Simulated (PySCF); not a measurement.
Spin states and ions at one geometry of [Ra(N2)]2+

PySCF 2.14.0, RKS r2SCAN, Ra CRENBL with ECP78, N def2-SVP; non-relativistic Hamiltonian with scalar-relativistic core potentials where named; density fitting; no spin-orbit coupling; singlets restricted, open shells unrestricted. The geometry is relaxed for charge +2, singlet, vacuum:

```xyz
3

Ra    0.0000    0.0000   -0.4999
N     0.0000    0.0000    2.5011
N     0.0000    0.0000    3.6047
```

Energies count from the relaxed state; an electron taken off or put on is at rest in vacuum. Charges and spins are Mulliken's.

| state | energy (eV) | spin squared | charge on Ra1 (e) | spin on Ra1 (e) | dipole about the centre of mass (D) |
| --- | --- | --- | --- | --- | --- |
| charge +2, singlet, vacuum | 0.00 | 0.00 | 1.91 | 0.00 | 1.55 |
| charge +2, triplet, vacuum | 7.25 | 2.01 | 1.85 | 0.10 | 0.68 |
| charge +1, doublet, vacuum | -9.23 | 0.75 | 0.93 | 1.00 | 0.36 |

Question: What does the state charge +3, doublet, vacuum give?

Answer: energy (eV) 24.04, spin squared 0.77, charge on Ra1 (e) 2.00, spin on Ra1 (e) 0.01, dipole about the centre of mass (D) 13.01.

With an electron taken off (doublet) the charges change, summed by element, by Ra +0.09 e, N +0.91 e. The vertical ionisation energy is 24.04 eV, against −ε(HOMO) = 19.37 eV of the relaxed state. The level lies 4.7 eV too high, as is usual for semilocal functionals and global hybrids, which keep a self-interaction error.

With an electron put on (doublet) the charges change, summed by element, by Ra -0.99 e, N -0.01 e. The vertical electron affinity is 9.23 eV, against −ε(LUMO) = 10.87 eV of the relaxed state.

Open shells may have lower solutions than those found.

No frequency check is given that shows the relaxed geometry to be a minimum.

Timing: 5 timed runs behind this (inputs of 3 atoms) needed 3.3 to 16 s of wall time each (median 5.3 s), on 2 threads of AMD EPYC 7571. The hosts were shared with other jobs.
